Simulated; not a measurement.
All-electron atom: Rf II in [Rn] 5f14 6d1 7s2 (the NIST ground configuration). Calculated with a radial shooting solver on a logarithmic mesh with Libxc functionals: scalar-relativistic Kohn-Sham, r2SCAN, spin-polarised, spherical densities, finite nucleus; open shells are filled with parallel spins first (spin-orbit coupling, left out, can overturn this in heavy ions); meta-GGA in the generalised Kohn-Sham scheme; Fermi nuclear charge, rms radius 5.95 fm (estimated from 0.836 A^(1/3) + 0.57 fm).

Unscreened Slater integrals over Kohn-Sham orbitals (eV). They are taken over the spin-up orbitals.

F0(6d,6d): 10.195
F2(6d,6d): 5.2577
F4(6d,6d): 3.4404
F0(6d,7s): 8.8609
G2(6d,7s): 3.5662
F0(6d,5f): 13.036
F2(6d,5f): 3.5974
F4(6d,5f): 1.7695
G1(6d,5f): 1.6190
G3(6d,5f): 1.2730
G5(6d,5f): 0.97500
F0(6d,6p): 12.262
F2(6d,6p): 5.5116
G1(6d,6p): 5.8781
G3(6d,6p): 3.6484
F0(7s,7s): 8.1207
F0(7s,5f): 10.327
G3(7s,5f): 0.49403
F0(7s,6p): 9.8997
G1(7s,6p): 1.0952
F0(5f,5f): 26.367
F2(5f,5f): 13.129
F4(5f,5f): 8.6120
F6(5f,5f): 6.3420
F0(5f,6p): 19.519
F2(5f,6p): 8.1369
G2(5f,6p): 4.7620
G4(5f,6p): 3.5886
F0(6p,6p): 16.842
F2(6p,6p): 9.1902

Derived for the open shells (J is the average intra-shell exchange parameter used in DFT+U). 6d: Racah B = F2/49 - 5 F4/441 = 0.06829 eV, C = 35 F4/441 = 0.2730 eV, C/B = 4.00, F4/F2 = 0.654, J = (F2 + F4)/14 = 0.6213 eV.

Time and hardware: the run behind this took 0.36 s (wall time) on one thread (processor not recorded).
